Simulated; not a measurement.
Cartesian coordinates in Å:
```
N 0.657 -0.907 -1.248
C 0.474 0.520 -1.060
C -0.417 0.766 0.146
Si 0.206 -0.121 1.697
S -2.158 0.322 -0.149
H -0.204 -1.324 -1.583
H 1.370 -1.098 -1.939
H 1.455 0.962 -0.853
H 0.059 1.039 -1.937
H -0.454 1.839 0.364
H -0.384 0.551 2.886
H -0.214 -1.545 1.708
H 1.688 -0.026 1.783
H -2.078 -0.977 0.184
```

Total charge 0; spin multiplicity 1.

Question: List the PBE/def2-TZVPP orbital energies in eV (the Gaussian-basis code of the program). (Best estimate.)

Answer: the program gave: Occupied: -2395.82, -1779.34, -380.28, -269.84, -269.79, -208.75, -154.92, -154.82, -154.64, -137.10, -93.83, -93.82, -93.82, -22.39, -19.61, -17.17, -14.70, -13.02, -12.58, -11.38, -10.73, -9.82, -9.39, -8.88, -8.11, -7.96, -7.29, -5.93, -5.61. Lowest empty: -0.71, 0.03, 0.42, 0.53, 0.84, 1.08, 1.16, 1.57.
